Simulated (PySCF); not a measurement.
Work out the structure from these simulated measurements.

Formula: C7H9N.

- 1H NMR: chemical shifts (computed TMS as zero) by class: 7.34 (1 H), 7.33 (1 H), 6.87 (1 H), 6.74 (1 H), 3.31 (2 H), 2.20 (3 H) ppm [GIAO PBE0/pcSseg-1]
- 13C NMR: chemical shifts (computed TMS as zero) by class: 150.2 (1 C), 135.9 (1 C), 133.0 (1 C), 123.8 (1 C), 122.5 (1 C), 117.3 (1 C), 20.1 (1 C) ppm [GIAO PBE0/pcSseg-1]
- UV, first state: lowest singlet excitation: 4.91 eV (252 nm, f = 0.047) [TDDFT PBE0/def2-SVPD]
- NMR, other nuclei: isotropic shieldings of nuclei other than C and H, by class: 193 (1 N) ppm [GIAO PBE0/pcSseg-1]
- Rotational structure: rotational constants A, B, C: 3.259, 2.224, 1.334 GHz [GFN2-xTB]
- Dipole: 1.71 D [PBE0/def2-SVPD]
- Polarisability: 89.9 au [PBE0/def2-SVPD]
- Triplet: lowest triplet excitation (Tamm–Dancoff): 3.91 eV [TDA PBE0/def2-SVPD]

Gas-phase values; electronic properties from PySCF, density fitting. Levels stand in brackets. NMR shifts are as computed; neighbouring signals can stand in another order in a measured spectrum. Geometry: GFN2-xTB; no solvent, vibrations or thermal averaging. Each NMR value is the plain mean over a class of atoms that symmetry, rotation or inversion makes alike.

Task: Propose a structure and show how it fits.

Result: Numbering: `[CH3:1][c:2]1[cH:3][cH:4][cH:5][cH:6][c:7]1[NH2:8]`. Its formula, C7H9N, gives 4 degrees of unsaturation: 1 ring and 3 π bonds in the structure found (Kekulé form). 7 carbons fall into 7 classes; from least to most shielded: aromatic carbon bearing nitrogen [C7] (150.2 ppm), aromatic CH carbon [C3] (135.9 ppm), aromatic CH carbon [C5] (133.0 ppm), substituted aromatic carbon [C2] (123.8 ppm), aromatic CH carbon [C4] (122.5 ppm), aromatic CH carbon [C6] (117.3 ppm), benzylic-type carbon [C1] (20.1 ppm). Hydrogen classes from least to most shielded: 1 H on an aromatic CH carbon, C3 (7.34 ppm), 1 H on an aromatic CH carbon, C5 (7.33 ppm), 1 H on an aromatic CH carbon, C4 (6.87 ppm), 1 H on an aromatic CH carbon, C6 (6.74 ppm), 2 H on an aniline-type nitrogen, N8 (3.31 ppm), 3 H on a benzylic-type carbon, C1 (2.20 ppm). The other shieldings belong to: 193 ppm, aniline-type nitrogen [N8]. By its constants the optimised geometry is an asymmetric top. Structure: o-toluidine, `Cc1ccccc1N`. Computed isomers that give other values at the same levels: `C=C[C@H](C)/C=C/C#N` (13C chemical shifts (computed TMS as zero) by class: 168.6 (1 C), 148.7 (1 C), 122.5 (1 C), 122.2 (1 C), 103.9 (1 C), 52.3 (1 C), 23.6 (1 C) ppm); `C#CCN(C)CC#C` (13C chemical shifts (computed TMS as zero) by class: 83.9 (2 C), 80.3 (2 C), 47.6 (2 C), 39.9 (1 C) ppm); `C=CC(C=C)=CN=C` (13C chemical shifts (computed TMS as zero) by class: 152.8 (1 C), 149.7 (1 C), 145.2 (1 C), 142.7 (1 C), 141.4 (1 C), 129.9 (1 C), 126.8 (1 C) ppm). The assignments are read from this structure; whether some other isomer fits the data as well wasn't checked.

Conformer computed: `[CH3:1][c:2]1[cH:3][cH:4][cH:5][cH:6][c:7]1[NH2:8]`: H–N8–C7–C6 155°, H–N8–C7–C6 19°.

Wall times with 17 atoms in the input: PBE0/pcSseg-1 NMR shielding (4 runs), 14 to 26 s each; TDDFT PBE0/def2-SVPD, 37 s. They ran on one thread of AMD EPYC 9R45 or Arm Neoverse V1. The times give a sense of scale, and aren't a controlled comparison. The hosts were shared, so the times are rough.
